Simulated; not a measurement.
Task: Coulomb parameter of the 4f shell of the europium ion Eu+ in the model configuration [Xe] 4f6 6s1 6p1, as a second difference U = [E(n + 0.5) + E(n - 0.5) - 2 E(n)] / (0.5)^2 with all orbitals relaxed. "Bare": the charge of the atom changes with n. "Screened": the 6p shell takes up the change at fixed total charge, which measures U(4f,4f) + U(6p,6p) - 2 U(4f,6p). Method: scalar-relativistic Kohn-Sham, PBEsol, spin-unpolarised, spherical densities, finite nucleus; Fermi nuclear charge, rms radius 5.1115 fm; computed with a radial shooting solver on a logarithmic mesh with Libxc functionals. Estimate both.

Result: U(bare) = 16.017 eV, U(screened by 6p) = 8.618 eV, against the Slater integral F0(4f,4f) = 28.716 eV with frozen orbitals.

Timing: 5 timed runs behind this took 0.25 to 0.28 s of wall time each (median 0.25 s), on one thread (processor not recorded).
